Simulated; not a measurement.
Input (PBE0/def2-QZVPP):
A basis named .json is the Basis Set Exchange file of that set.

Input:
```yaml
crystal:
  periodic: [false, false, false]
  atoms:
    - {symbol: Se, position_ang: [-0.00000000, -0.00000000, -0.71565625]}
    - {symbol: Cl, position_ang: [0.00000000, 0.00000000, 1.43131250]}
basis:
  gaussian:
    orbitals: def2-QZVPP.json
hamiltonian:
  xc: {name: PBE0}
magnetization: {spin_polarized: true, initial_magnetization: 1}
```

End of the output:

```
integrals: 0.07 GiB planned
924 factors; their error is unknown
mean field: 0.84 GiB planned
mean field evaluation 1: about -77861.5090 eV, gradient 7.1e0 eV
mean field evaluation 2: about -77861.5867 eV, gradient 5.6e0 eV
mean field evaluation 4: about -77861.6789 eV, gradient 5.0e-1 eV
mean field evaluation 8: about -77861.8958 eV, gradient 2.9e-2 eV
mean field evaluation 16: about -77861.8958 eV, gradient 3.7e-5 eV
mean field -77861.89581388 eV, -2861.3718944717 hartree, gradient 3.7e-5 eV, S^2 0.754279; 0 other end points of the search recorded, 0 dependent functions left out
reference -77861.89583539 eV, -2861.3718952620 hartree; 26, 25 occupied and 133, 134 virtual orbitals, 924 factors
Total energy: -77861.89583539 eV, -2861.3718952620 hartree
```
